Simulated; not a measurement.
Values are calculated unless marked as measured or tabulated.
Al3+, configuration [Ne]. Level of theory: non-relativistic Kohn-Sham, PBE, spin-unpolarised, spherical densities, point nucleus (a radial shooting solver on a logarithmic mesh with Libxc functionals).

Unscreened Slater integrals over Kohn-Sham orbitals (cm^-1).

integral,value
"F0(2p,2p)",338300
"F2(2p,2p)",154450
"F0(2p,2s)",326380
"G1(2p,2s)",195490
"F0(2p,1s)",479390
"G1(2p,1s)",62443
"F0(2s,2s)",318910
"F0(2s,1s)",451620
"G0(2s,1s)",35487
"F0(1s,1s)",1714100

The calculation behind this took 0.03 s on one thread (processor not recorded).
